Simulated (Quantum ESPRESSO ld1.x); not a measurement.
Ac3+, configuration [Rn] (the NIST ground configuration). Method: scalar-relativistic Kohn-Sham, BLYP, spin-unpolarised, spherical densities, point nucleus; computed with ld1.x of Quantum ESPRESSO 7.5.

Unscreened Slater integrals over Kohn-Sham orbitals (cm^-1).

\begin{tabular}{lr}
integral & value \\ \hline
F0(6p,6p) & 102460 \\
F2(6p,6p) & 56271 \\
F0(6p,6s) & 111330 \\
G1(6p,6s) & 70058 \\
F0(6p,5d) & 124580 \\
F2(6p,5d) & 42061 \\
G1(6p,5d) & 13211 \\
G3(6p,5d) & 12405 \\
F0(6p,5p) & 127500 \\
F2(6p,5p) & 35571 \\
G0(6p,5p) & 6158.0 \\
G2(6p,5p) & 8479.4 \\
F0(6s,6s) & 124300 \\
F0(6s,5d) & 146040 \\
G2(6s,5d) & 26535 \\
F0(6s,5p) & 150630 \\
G1(6s,5p) & 13099 \\
F0(5d,5d) & 205550 \\
F2(5d,5d) & 109010 \\
F4(5d,5d) & 74024 \\
F0(5d,5p) & 222230 \\
F2(5d,5p) & 115740 \\
G1(5d,5p) & 143750 \\
G3(5d,5p) & 90495 \\
F0(5p,5p) & 244890 \\
F2(5p,5p) & 132310 \\
\end{tabular}

The run behind this took 0.86 s on one thread of Intel Xeon at 2.6 GHz. The host was shared, so the time is rough.
